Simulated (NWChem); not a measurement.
|  | SMILES | formula | geometry optimised at |
|---|---|---|---|
| A | [Cl][In]([NH2])[NH2] | InN2H4Cl | PBE0/def2-SVP |
| B | [I][In]([F])[I] | InI2F | PBE0/def2-SVP |
| C | [GeH3][Cd][I] | CdGeH3I | PBE0/def2-SVP |
| D | [Mg]([I])[NH2] | MgNH2I | PBE0/def2-SVP |

Q: Rank by dipole moment, lowest first, as NWChem gives it at Hartree-Fock/STO-3G, non-relativistic. Flexible species stand in one conformer each, which need not be the lowest.

A: B (0.83 D), C (2.37 D), D (3.53 D), A (4.33 D)
